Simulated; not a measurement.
Reaction (formal exchange of groups at the Si–N bond): `CN([SiH3])B[SiH3]` + `FC1O[SiH2]1` → `F[C@H]1O[Si@H]1[SiH3]` + `CNB[SiH3]`

Program: an electronic-structure code. Geometries: PBE0-D4/def2-TZVP. ΔE: electronic, gas phase. CCSD(T)/CBS adds triple-zeta CCSD(T) − MP2 to the extrapolated MP2 energy (def2 sets, frozen cores). Functionals use def2-TZVPP. B3LYP here is the variant with VWN-RPA as its local correlation; programs differ in this. Each species was taken in one conformer, which may not be the lowest.

```
             level  ΔE (kJ/mol)  difference from CCSD(T)/CBS
            PBE-D4          0.3                        -22.7
         r2SCAN-D4         11.6                        -11.4
           PBE0-D4          6.8                        -16.2
          B3LYP-D4         18.2                         -4.8
           ωB97X-V         18.7                         -4.3
           ωB97M-V         24.7                          1.7
            B2PLYP         19.0                         -4.0
               PBE         -5.1                        -28.1
            r2SCAN         10.3                        -12.7
              PBE0          2.3                        -20.7
             B3LYP          9.6                        -13.4
     HF/def2-TZVPP         27.5                          4.5
    MP2/def2-TZVPP         32.2                          9.2
SCS-MP2/def2-TZVPP         32.3                          9.3
   CCSD/def2-TZVPP         23.9                          0.9
CCSD(T)/def2-TZVPP         23.3                          0.3
     HF/def2-QZVPP         28.7                          5.7
    MP2/def2-QZVPP         32.4                          9.4
SCS-MP2/def2-QZVPP         32.3                          9.3
      HF/CBS(def2)         28.9                          5.9
     MP2/CBS(def2)         31.9                          8.9
    CCSD/CBS(def2)         23.6                          0.6
       CCSD(T)/CBS         23.0                            0
```

Largest T1 diagnostic among the species: 0.016.

The D4 term adds +8.7 kJ/mol with B3LYP and +4.6 kJ/mol with PBE0; it sums over pairs of atoms, weighted by their polarisabilities, and B3LYP, whose exchange is more repulsive, gets the larger term. From PBE to PBE0 (25 % exact exchange), in def2-TZVPP and without D4, ΔE moves by +7.3 kJ/mol.

CCSD(T)/CBS has its own doubt, a few kJ/mol and more with outer-core shells, so smaller differences from it don't rank the levels.

Wall-clock times of runs on species here (7 to 15 atoms): PBE-D4/def2-TZVPP single point (4 runs), 1.4 to 4.1 s each on 2 to 4 threads; B3LYP-D4/def2-TZVPP single point (4 runs), 2.6 to 7 s each on 2 to 4 threads; wB97X-V/def2-TZVPP single point (4 runs), 3.9 to 13 s each on 2 to 4 threads; B97M-V/def2-TZVPP single point (2 runs), 8 to 15 s each on 2 threads; PBE0-D4/def2-TZVP relaxation (4 runs), 13 to 38 s each on 2 to 4 threads; CCSD(T)/def2-TZVPP single point (4 runs), 45 s to 9.9 min each on 2 to 4 threads. They ran on various AMD EPYC and Arm Neoverse processors. The hosts were shared with other jobs. The program was a development build.
